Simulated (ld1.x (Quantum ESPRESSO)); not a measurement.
## einsteinium: excitation energies, all-electron against RRKJ

einsteinium, norm-conserving RRKJ (Kleinman–Bylander form), made with ld1.x (Quantum ESPRESSO) 7.5 (Wu–Cohen, scalar-relativistic). Core [Xe] 4f14 5d10, reference 5f11 6s2 6p6 6d0 7s1 7p1. Waves: 6p (bound): rc 1.90 bohr; 6d (bound, empty): rc 3.70 bohr; 5f (bound): rc 0.85 bohr; 6s (bound): rc 1.20 bohr. Local part: the s channel. Core correction: Bessel-smoothed model core inside 0.45 bohr. rho0 = 0.001.

Occupied shells without a wave of their own: 7p, 7s. They enter only through the test configuration that unscreens the potential, and ld1.x also counts them in the model core charge.

Energies are relative to the spin-unpolarised reference configuration 5f11 6s2 6p6 6d0 7s1 7p1; without spin polarisation the order of configurations can differ from experiment.

ld1.x takes every shell without a wave as core, so the model core holds the 7p, 7s electrons as well and exchange and correlation see them twice. This cancels in the reference configuration, but the file is broken for other ones, and its errors say nothing about a proper core correction.

```
   valence configuration  charge  ΔE all-electron (eV)  error AE − PS (meV)
5f11 6s2 6p6 6d0 7s2 7p0       0                -3.384                  -21
5f11 6s2 6p6 6d0 7s1 7p0      +1                 3.276                 -252
5f11 6s2 6p6 6d0 7s0 7p0      +2                15.616                 -779
5f11 6s2 6p6 6d0 7s0 7p2       0                 3.609                 -148
5f11 6s2 6p6 6d1 7s0 7p0      +1                 6.390                 -410
5f10 6s2 6p6 6d0 7s2 7p0      +1                 7.227                  -80
 5f9 6s2 6p6 6d0 7s0 7p0      +4                84.008                -1274
```

Levels in the configuration 5f11 6s2 6p6 6d1 7s0 7p0:

```
level  all-electron (eV)  pseudo (eV)
   5f            -10.310      -10.680
   6s            -63.979      -64.327
   6p            -30.401      -30.704
   6d             -5.708       -6.120
```

These tests converged, but a pseudo level misses the all-electron one widely, so the file describes the atom poorly there or has found another state: 5f11 6s2 6p6 6d0 7s1 7p0: empty 7p by 3.5 eV; 5f11 6s2 6p6 6d0 7s0 7p0: empty 7p by 4.6 eV; 5f11 6s2 6p6 6d1 7s0 7p0: empty 7p by 3.3 eV.

Timing: the run behind this took 3.8 s of wall time on one thread (processor not recorded).
